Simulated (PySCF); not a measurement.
## Substituent chemical shifts

Parent skeleton `[CH3:1][CH2:2][CH:3]1[CH2:4][O:5][SiH2:6][O:7]1`; one hydrogen on atom 3 is replaced by X. Hydrogens on one atom are averaged.

[PySCF 2.14: NMR shieldings at PBE0/pcSseg-1/GIAO; structure optimised with GFN2-xTB; averaged over atoms made equivalent by symmetry, fast rotation or ring inversion; a single conformation; no solvent; relativity neglected]

Referencing at the same level of theory: ¹³C, ²⁹Si, ¹H against TMS; H2O for ¹⁷O.

(1) Order these by the shift of O7, most shielded first.
A. X = C2H5
B. X = CHF2
C. X = CH=NMe
D. X = isopropenyl
E. X = CH2CN
F. X = SSiH3

(2) Order these by the shift of C2, most shielded first.
A. X = isopropenyl
B. X = CH2CN
C. X = OCHO
D. X = CHCl2

(3) Order these by the shift of Si6, most shielded first.
A. X = OCHO
B. X = C2H5
C. X = CH2CN
D. X = OSiH3

Answers

(1) B (58.6 ppm), D (64.6 ppm), C (67.4 ppm), E (71.0 ppm), A (76.3 ppm), F (107.7 ppm).

(2) B (33.6 ppm), D (35.2 ppm), C (39.7 ppm), A (43.1 ppm).

(3) B (-5.1 ppm), C (-2.4 ppm), D (-0.2 ppm), A (2.0 ppm).

Experimental scales use liquid or dissolved standards, which lie at an offset from isolated H2O (liquid H2O: subtract about 36 ppm).

Run times: 9 timed runs behind this (PBE0/pcSseg-1 NMR shielding; inputs of 20 to 24 atoms) took 2.1 to 2.8 min of wall time each (median 2.5 min), on one thread of Intel Xeon at 2.5 GHz. The hosts were shared with other jobs.
